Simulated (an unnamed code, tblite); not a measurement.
Removing and adding an electron: Ta(NEt)F3 (C₂H₅F₃NTa). Charge 0, multiplicity 1. Geometry: PBE-D4/def2-SVP. The unnamed code, gas phase; energy differences of separate SCF runs; the oxidised species was run as a doublet alone; the reduced species was run as a doublet alone.

```xyz
12

Ta    1.942   -0.783    0.722
N     0.500    0.185    0.366
C    -0.687    0.913    0.040
C    -1.636    0.116   -0.860
H    -1.211    1.201    0.981
H    -0.407    1.870   -0.458
H    -2.544    0.709   -1.093
H    -1.141   -0.149   -1.816
H    -1.952   -0.824   -0.365
F     3.039    0.281    1.851
F     2.765   -1.156   -0.949
F     1.331   -2.363    1.581
```

In the def2 sets Ta takes a core potential; there is no spin–orbit coupling. The xTB rows come from tblite. Correlated methods freeze 6 core orbitals; core or outer-core shells of Ta are correlated, in sets that lack core-valence functions. The rows differ in basis, and correlated rows in double-zeta sets carry the largest basis error.

(1) Estimate orbital energies and vertical ionisation energies and electron affinities at: GFN1-xTB; GFN2-xTB; HF/def2-SVP; PBE-D4/def2-TZVP; PBE-D4/def2-TZVPD; r2SCAN-D4/def2-TZVP; r2SCAN-D4/def2-TZVPD; PBE0-D4/def2-TZVP; PBE0-D4/def2-TZVPD; MP2/def2-SVP; CCSD/def2-SVP; CCSD(T)/def2-SVP.

Answers

(1) 
```
               level  −HOMO (eV)  vertical IE (eV)  −LUMO (eV)  vertical EA (eV)  HOMO–LUMO gap (eV)  IE − EA (eV)                       remarks
            GFN1-xTB       11.09             13.93        7.67              4.98                3.42          8.95                             –
            GFN2-xTB       10.75             13.81        7.62              4.55                3.13          9.25                             –
         HF/def2-SVP           –              8.96           –                 –                   –             –                             –
    PBE-D4/def2-TZVP        6.43              9.48        1.90                 –                4.53             –                             –
   PBE-D4/def2-TZVPD        6.46                 –        1.94             -0.34                4.52             –  HOMO above zero (-1 doublet)
 r2SCAN-D4/def2-TZVP        6.69              9.54        1.75                 –                4.95             –                             –
r2SCAN-D4/def2-TZVPD        6.70                 –        1.76             -0.55                4.94             –  HOMO above zero (-1 doublet)
   PBE0-D4/def2-TZVP        7.77              9.73        1.04                 –                6.73             –                             –
  PBE0-D4/def2-TZVPD        7.78                 –        1.07             -0.48                6.71             –  HOMO above zero (-1 doublet)
        MP2/def2-SVP           –             10.37           –                 –                   –             –                             –
       CCSD/def2-SVP           –              9.88           –                 –                   –             –                             –
    CCSD(T)/def2-SVP           –              9.90           –                 –                   –             –                             –
```

   A HOMO above zero means that the electron is unbound at that level or that self-interaction error raises the level; the energy of removing that electron tells which. Raw xTB energy differences between charge states are shifted by several eV; the methods need an empirical correction for them. A negative affinity means that the extra electron isn't bound; its size then hangs on the basis.

Time and hardware: 20 timed runs behind this (inputs of 12 atoms), on 1 to 4 threads of Arm Neoverse V1. Among them: PBE-D4/def2-TZVP single point in the unnamed code (2 runs), 2.9 to 14 s each on 4 threads; PBE0-D4/def2-TZVP single point in the unnamed code (2 runs), 7 to 26 s each on 4 threads; r2SCAN-D4/def2-TZVP single point in the unnamed code (2 runs), 6.5 to 32 s each on 4 threads; r2SCAN-D4/def2-TZVPD single point in the unnamed code (2 runs), 9.5 to 69 s each on 4 threads; CCSD(T)/def2-SVP single point in the unnamed code (2 runs), 60 s to 4.6 min each on 4 threads. The hosts were shared with other jobs. The unnamed code was a development build.
